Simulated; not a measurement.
Task: Pu3+, 91 electrons, occupied as [Rn] 5f4.75 7s0.25 (fractional occupations, a model configuration). All-electron calculation, Dirac Kohn-Sham, PW91, spin-unpolarised, spherical densities, finite nucleus; open shells fill j = l - 1/2 first; Fermi nuclear charge, rms radius 5.8948 fm. Program: a radial shooting solver on a logarithmic mesh with Libxc functionals. Some entries of the table are withheld. Estimate them.

orbital  occ.  eigenvalue (eV)  r(max) (bohr)  <1/r> (bohr^-1)
1s1/2       2        -121905.9       0.007818              (1)
2s1/2       2        -22978.32        0.04699            32.34
2p1/2       2        -22202.61        0.03331            32.35
2p3/2       4        -17940.89        0.04250            23.37
3s1/2       2        -5861.158         0.1328            11.75
3p1/2       2        -5501.694         0.1227            11.66
3p3/2       4        -4514.257         0.1409            9.287
3d3/2       4        -3938.736         0.1081              (2)
3d5/2       6        -3740.742         0.1129              (3)
4s1/2       2        -1532.097         0.2951            5.039
4p1/2       2        -1367.799         0.2907            4.933
4p3/2       4        -1107.533         0.3258            4.116
4d3/2       4        -844.4035         0.3132            3.939
4d5/2       6        -796.8473         0.3232            3.774
4f5/2       6        -450.6821         0.2735            3.515
4f7/2       8        -438.0569         0.2778            3.453
5s1/2       2        -364.1071         0.6097            2.252
5p1/2       2        -299.0311            (4)            2.142
5p3/2       4        -235.7421            (5)            1.836
5d3/2       4              (6)         0.7497              (7)
5d5/2       6              (8)         0.7731              (9)
6s1/2       2         -76.0370          1.289           0.9548
6p1/2       2         -56.7455          1.400             (10)
6p3/2       4         -45.9995          1.589             (11)
5f5/2    4.75         -29.9536         0.9709            1.042
5f7/2       0         -28.8028         0.9898            1.016
6d3/2       0         -23.9612          2.057           0.5259
7s1/2    0.25         -23.0871          2.948           0.3987
6d5/2       0         -23.0275          2.135           0.5053
7p1/2       0         -18.4072          3.407           0.3451
7p3/2       0         -16.5139          3.825           0.3114

Result: 
(1) 1s1/2 <1/r> (bohr^-1): 127.3
(2) 3d3/2 <1/r> (bohr^-1): 9.191
(3) 3d5/2 <1/r> (bohr^-1): 8.722
(4) 5p1/2 r(max) (bohr): 0.6257
(5) 5p3/2 r(max) (bohr): 0.6978
(6) 5d3/2 eigenvalue (eV): -139.8922
(7) 5d3/2 <1/r> (bohr^-1): 1.616
(8) 5d5/2 eigenvalue (eV): -130.4467
(9) 5d5/2 <1/r> (bohr^-1): 1.553
(10) 6p1/2 <1/r> (bohr^-1): 0.8520
(11) 6p3/2 <1/r> (bohr^-1): 0.7292

Time and hardware: the run behind this took 0.17 s (wall time) on one thread (processor not recorded).
